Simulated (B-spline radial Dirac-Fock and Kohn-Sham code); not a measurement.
Level of theory: Dirac-Fock densities; a B-spline atomic structure program.

Question: This computed X-ray form factor belongs to an atom or ion in its tabulated ground configuration. Which?

```tsv
sin θ/λ (Å⁻¹)	f₀
0.25	21.689
0.35	21.395
0.4	21.215
0.45	21.014
0.8	19.094
1	17.707
1.1	16.969
2.5	8.273
5	4.199
```

Answer: Dy⁴⁴⁺, with 22 electrons in [Ar] 3d4. f₀ tends to the number of electrons as s goes to zero, which the first rows give only roughly, and the rate of fall reflects the nuclear charge, 66.

Question: This computed X-ray form factor belongs to an atom or ion in its tabulated ground configuration. Which?

```csv
sin θ/λ (Å⁻¹),f₀
0.07,5.999
0.12,5.997
0.15,5.996
0.2,5.993
0.33,5.981
0.43,5.968
0.73,5.907
2.69,4.911
3.49,4.340
```

Answer: Re⁶⁹⁺, with 6 electrons in [He] 2s2 2p2. f₀ tends to the number of electrons as s goes to zero, which the first rows give only roughly, and the rate of fall reflects the nuclear charge, 75.

Question: This computed X-ray form factor belongs to an atom or ion in its tabulated ground configuration. Which?

```tsv
sin θ/λ (Å⁻¹)	f₀
0.05	46.887
0.1	46.550
0.25	44.301
0.35	41.946
0.8	28.535
1.1	21.727
1.8	14.532
2.5	10.301
5	4.343
```

Answer: Yb²³⁺, with 47 electrons in [Kr] 4d10 4f1. f₀ tends to the number of electrons as s goes to zero, which the first rows give only roughly, and the rate of fall reflects the nuclear charge, 70.

Question: This computed X-ray form factor belongs to an atom or ion in its tabulated ground configuration. Which?

| sin θ/λ (Å⁻¹) | f₀ |
| --- | --- |
| 0.06 | 54.504 |
| 0.14 | 52.427 |
| 0.25 | 47.727 |
| 0.31 | 44.739 |
| 0.46 | 37.405 |
| 0.68 | 28.831 |
| 1.49 | 15.343 |
| 1.81 | 12.963 |
| 2.21 | 10.268 |

Answer: Gd⁹⁺, with 55 electrons in [Kr] 4d10 4f5 5s2 5p2. f₀ tends to the number of electrons as s goes to zero, which the first rows give only roughly, and the rate of fall reflects the nuclear charge, 64.

Question: This computed X-ray form factor belongs to an atom or ion in its tabulated ground configuration. Which?

| sin θ/λ (Å⁻¹) | f₀ |
| --- | --- |
| 0.2 | 13.959 |
| 0.25 | 13.937 |
| 0.3 | 13.909 |
| 0.35 | 13.877 |
| 0.9 | 13.221 |
| 1.6 | 11.807 |
| 1.8 | 11.341 |
| 2.5 | 9.701 |
| 5 | 5.822 |

Answer: Rn⁷²⁺, with 14 electrons in [Ne] 3s2 3p2. f₀ tends to the number of electrons as s goes to zero, which the first rows give only roughly, and the rate of fall reflects the nuclear charge, 86.
